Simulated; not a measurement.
Reactions of H8S2Si3, SMILES `[SiH3]S[SiH2]S[SiH3]`.

Gas-phase electronic energies from the program, PBE0-D4/def2-TZVP geometries. CBS: MP2 limit from def2 TZ/QZ plus the TZ coupled-cluster correction, frozen cores. This one scheme is used for every species. DFT in def2-TZVPP. For Ge, Sc outer-core shells are correlated without core-valence functions, which leaves a few kJ/mol of doubt a bond. Scalar relativity is left out up to krypton. One conformer a species, not always the lowest. Close contacts that the SMILES don't draw, and that count in the energies: H···Al 1.98 Å in `[CH3][AlH][SiH2]S[SiH3]`.

```
                                                                                     reaction  ωB97M-V (kJ/mol)  r2SCAN-D4 (kJ/mol)
          `[SiH3]S[SiH2]S[SiH3]` + `C=CN[SiH2]Cl` → `C=CN([SiH3])[SiH2]Cl` + `[SiH3]S[SiH2]S`                33                  39
                      `[SiH3]S[SiH2]S[SiH3]` + `BOC(C)C` → `BO[SiH2]S[SiH3]` + `CC(C)S[SiH3]`               -31                 -29
                    `[SiH3]S[SiH2]S[SiH3]` + `CC(=N)O` → `C/C(O)=N\[SiH3]` + `[SiH3]S[SiH2]S`                25                  24
`[SiH3]S[SiH2]S[SiH3]` + `C=[C](Cl)[AlH][CH3]` → `[CH3][AlH][SiH2]S[SiH3]` + `C=C(Cl)S[SiH3]`               120                 107
      `[SiH3]S[SiH2]S[SiH3]` + `F[SiH2]N[SiH3]` → `F[SiH2]N([SiH3])[SiH3]` + `[SiH3]S[SiH2]S`                17                  19
      `[SiH3]S[SiH2]S[SiH3]` + `O[SiH](F)[SiH3]` → `F[SiH]([SiH3])O[SiH3]` + `[SiH3]S[SiH2]S`               -31                 -30
 `[SiH3]S[SiH2]S[SiH3]` + `[OH][Sc]([OH])[OH]` → `[OH][Sc]([OH])[O][SiH3]` + `[SiH3]S[SiH2]S`               -42                 -42
                    `[SiH3]S[SiH2]S[SiH3]` + `OB(Cl)CF` → `FCB(Cl)O[SiH3]` + `[SiH3]S[SiH2]S`               -28                 -26
                      `[SiH3]S[SiH2]S[SiH3]` + `C=C(O)F` → `O[SiH2]S[SiH3]` + `C=C(F)S[SiH3]`               -19                 -18
                 `[SiH3]S[SiH2]S[SiH3]` + `[SH][GeH3]` → `[SiH3]S[SiH2]S` + `[SiH3][S][GeH3]`                 8                   7
```

(1) Give the CCSD(T)/CBS values in the same order. (Estimate.)

Largest T1 diagnostic: 0.016, for `[OH][Sc]([OH])[OH]`.

Answers

(1) The program gave: 32, -35, 27, 117, 17, -32, -46, -29, -25, 7 kJ/mol.

Wall-clock times of runs on species here (6 to 15 atoms): PBE0-D4/def2-TZVPP single point (25 runs), 1.6 to 6 s each on 2 to 4 threads, plus one NVIDIA H100 GPU for 3 of the runs; B97M-V/def2-TZVPP single point (14 runs), 4 to 21 s each on 2 to 4 threads; PBE0-D4/def2-TZVP relaxation (25 runs), 8.5 s to 7.6 min each on 2 to 4 threads, plus one NVIDIA H100 GPU for 4 of the runs; CCSD(T)/def2-TZVPP single point (25 runs), 2 s to 14 min each on 2 to 4 threads, plus one NVIDIA H100 GPU for 4 of the runs. They ran on various AMD EPYC, Arm Neoverse and Intel Xeon processors (where recorded). Some hosts and some GPUs were shared, and the program was a development build.
